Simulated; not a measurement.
`N[Si@H](Cl)/C=C\[Si@@H](N)Cl`. The species carries charge 0 and has multiplicity 1.

```xyz
16

N     0.8945    0.8502    1.7397
Si   -0.1648    1.6972    0.7218
Cl   -2.1824    1.4757    1.2064
C    -0.0390    1.2577   -1.0859
C     0.1605    0.0870   -1.7003
Si    0.3137   -1.5940   -0.9312
N    -0.5304   -1.6304    0.5546
Cl   -0.4081   -2.9146   -2.3558
H     1.2104    1.2797    2.5938
H     0.7803   -0.1494    1.8208
H     0.1231    3.1402    0.8820
H    -0.1475    2.1347   -1.7295
H     0.2101    0.0907   -2.7899
H     1.7018   -2.0334   -0.6650
H    -0.4609   -2.4519    1.1360
H    -1.4613   -1.2395    0.6025
```

(1) What are the harmonic wavenumbers in cm⁻¹ at PBE0-D4/def2-TZVP (finite differences of forces, unscaled)? (Best estimate.)

## Answers

(1) The calculation gave: 14, 70, 115, 128, 142, 186, 229, 253, 264, 313, 376, 408, 466, 490, 496, 539, 589, 618, 644, 715, 754, 768, 817, 835, 882, 904, 925, 950, 1045, 1187, 1358, 1556, 1585, 1644, 2243, 2245, 3089, 3125, 3569, 3580, 3666, 3691.

Wall-clock times of runs on this molecule (16 atoms): PBE0-D4/def2-TZVP relaxation, 2.6 min; PBE0-D4/def2-TZVP vibrational analysis, 3.2 min. They ran on one NVIDIA H100 GPU, with 3 threads (processor not recorded). Some GPUs were shared, so the times are rough. The program was a development build.
